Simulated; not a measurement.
Values are calculated unless marked as measured or tabulated.
Species: Sg+. Configuration: [Rn] 5f14 6d2 7s2 6f1 (not the ground configuration). Level of theory: scalar-relativistic Kohn-Sham, PBEsol, spin-polarised, spherical densities, point nucleus; open shells are filled with parallel spins first (spin-orbit coupling, left out, can overturn this in heavy ions) (a radial shooting solver on a logarithmic mesh with Libxc functionals).

Normalised radial functions P(r) = r R(r), r in bohr:

r,6d down
0.001328,0.0000
0.002233,0.0001
0.003756,0.0006
0.006319,0.0021
0.01054,0.0074
0.01773,0.0248
0.02983,0.0706
0.04977,0.1476
0.08372,0.1650
0.1408,-0.0596
0.2369,-0.2332
0.3952,0.1956
0.6648,0.2445
1.118,-0.5211
1.866,-0.7649
3.138,-0.3784
5.279,-0.0620
8.879,-0.0019
14.82,0.0000
24.92,0.0000

6d down (empty): eigenvalue -16.666 eV, 3 radial nodes at r = 0.128, 0.329, 0.799 bohr, <r> = 2.03 bohr, 90 % of the charge inside 3.06 bohr.

The run behind this needed 0.51 s (wall time) on one thread (processor not recorded).
